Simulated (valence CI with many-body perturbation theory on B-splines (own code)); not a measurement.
# Fl XLIV in three bases

Computed by configuration interaction combined with many-body perturbation theory (CI+MBPT): three valence electrons over a frozen Dirac-Fock core [Xe] 4f14, a basis of 7 s, 7 p, 8 d, 6 f, 4 g, 1 h functions for each j, with the one-electron correlation potential Σ1, the two-electron term Σ2, the three-electron term Σ3, Breit, model QED; selected CI, second order for the rest, scaled by the run's own slope (own B-spline code, finite nucleus).

No measured spectrum was set against this ion. As an estimate, large intervals hold to a few tenths of a per cent, small ones and those within an open d or f shell to about a per cent. The list stops below the first excitations out of the core. Only levels of the ground parity were solved; by the run's estimate the other parity begins above the list, which can be wrong where configurations are misplaced. The start configuration was taken from a lighter ion of the sequence.

The reference run has the lowest level (5d3/2^3) J=3/2 and an ionisation energy of 1663.33 eV. Its largest variational space holds 4667 state functions.

Levels are named by their leading jj configuration (3d3/2^4 stands for four electrons in 3d with j = 3/2), which in mixed levels can hold well under half, so a name can repeat and another be missing. Letters in brackets count levels of one name in rising energy.

Changed runs:
A. basis 6 s, 6 p, 5 d, 5 f, 1 g
B. basis 5 s, 5 p, 4 d, 4 f

Excitation energies of the reference run in cm⁻¹, and shifts in cm⁻¹:

| Level | Reference | A | B |
| --- | --- | --- | --- |
| (5d3/2^2 5d5/2) J=5/2 [a] | 342673 | -197 | -643 |
| (5d3/2^2 5d5/2) J=3/2 | 356499 | -171 | -240 |
| (5d3/2^2 5d5/2) J=1/2 | 371802 | -107 | +142 |
| (5d3/2^2 5d5/2) J=9/2 | 371833 | -22 | +360 |
| (5d3/2^2 5d5/2) J=7/2 | 372626 | -50 | +210 |
| (5d3/2^2 5d5/2) J=5/2 [b] | 436368 | +96 | +1044 |
| (5d3/2 5d5/2^2) J=7/2 [a] | 709237 | -217 | -570 |
| (5d3/2 5d5/2^2) J=9/2 | 724583 | -156 | -154 |
| (5d3/2 5d5/2^2) J=3/2 [a] | 734418 | -126 | -157 |
| (5d3/2 5d5/2^2) J=1/2 | 742579 | -92 | +293 |
| (5d3/2 5d5/2^2) J=5/2 [a] | 743108 | -155 | -3.1 |
| (5d3/2 5d5/2^2) J=11/2 | 750249 | -33 | +657 |
| Ionisation energy (eV) | 1663.33 | -0.05 | -0.15 |

Cost: 3 timed runs behind this needed 49 to 60 s of wall time each, on one thread of Arm Neoverse V1. The hosts were shared with other jobs, which can slow a run.
